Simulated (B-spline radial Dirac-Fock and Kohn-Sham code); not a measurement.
# Relativistic shifts of the levels of Fm³⁶⁺

System: the Fm³⁶⁺ ion, [Kr] 4d10 4f14 5s2 5p2.

Both columns are ΔSCF binding energies of the configuration average from a radial B-spline solver: non-relativistic Hartree-Fock with a point nucleus, and Dirac-Fock with a finite nucleus and the Coulomb interaction alone, averaged over the two j levels with weights 2j+1.

```tsv
shell	Hartree-Fock (eV)	Dirac-Fock (eV)	shift (eV)	shift (%)
1s	121306.5	144139.9	+22833.41	+18.82
2s	22519.2	28944.4	+6425.22	+28.53
2p	21859.6	24107.2	+2247.63	+10.28
3s	6738.4	8432.7	+1694.29	+25.14
3p	6411.5	7076.9	+665.32	+10.38
3d	5809.6	5795.2	-14.43	-0.25
4s	2607.4	3105.5	+498.13	+19.10
4p	2449.2	2645.6	+196.34	+8.02
4d	2158.1	2160.8	+2.77	+0.13
4f	1755.3	1713.7	-41.60	-2.37
5s	1305.8	1475.5	+169.71	+13.00
5p	1239.1	1307.2	+68.10	+5.50
```

Relativity binds 1s, 2s, 2p, 3s, 3p, 4s, 4p, 4d, 5s, 5p more strongly, among those listed most of all 2s in relative terms, and 3d, 4f more weakly, because the contracted s and p shells screen the nucleus better.

Values without a named source are computed, but for edge energies of neutral atoms, which are taken from tables.
